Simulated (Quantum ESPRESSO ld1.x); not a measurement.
Results of a calculation; reference values are marked as such.
All-electron atom: Pa+ in [Rn] 5f3 7s1 (not the ground configuration).

Code: ld1.x of Quantum ESPRESSO 7.5. Model: scalar-relativistic Kohn-Sham, exchange-only B88, spin-unpolarised, spherical densities, point nucleus.

Energy parts (hartree):
total: -27201.974
kinetic: 31895.000
electron-nucleus: -68773.467
Hartree: 10135.452
exchange: -458.958

Orbitals (lengths in bohr, moments of r in powers of bohr; <r^-3> diverges for s and p1/2):
orbital  occ.  eigenvalue (hartree)       <r^4>   <r^-3>      <r^2>
1s          2              -4155.09   2.068e-07        -  0.0002694
2s          2              -773.672  0.00002849        -   0.004033
2p          6              -644.735  0.00002573    45390   0.003591
3s          2              -194.590    0.001007        -    0.02584
3p          6              -158.717    0.001194    10960    0.02762
3d         10              -127.174   0.0009207     1229    0.02299
4s          2              -49.2249     0.02051        -     0.1197
4p          6              -37.5091     0.02842     2864     0.1396
4d         10              -25.5719     0.03593    291.8     0.1527
4f         14              -12.8515     0.04257    64.73     0.1539
5s          2              -10.8645      0.3790        -     0.5196
5p          6              -7.27324      0.6295    664.9     0.6630
5d         10              -3.46566       1.347    54.36     0.9402
5f          3              -0.17663       53.87    4.092      4.176
6s          2              -1.76948       9.710        -      2.593
6p          6              -0.93521       24.83    101.1      4.052
6d          0              -0.22795       289.8    3.285      12.68
6f          0              -0.04218       42350  0.05556      163.9
7s          1              -0.29525       483.9        -      18.03
7p          0              -0.16973        1699    9.718      33.64

The highest occupied level is 5f at -4.806 eV. The configuration is held as typed, so some empty levels lie below it. The density falls to 0.001 e/bohr^3 at r = 4.77 bohr. Summed over all electrons, <r^2> = 79.71 bohr^2, which gives a Langevin (diamagnetic) susceptibility term of -63.1 x 10^-6 cm^3/mol.

Cost: the calculation behind this took 1.4 s of wall time on one thread (processor not recorded).
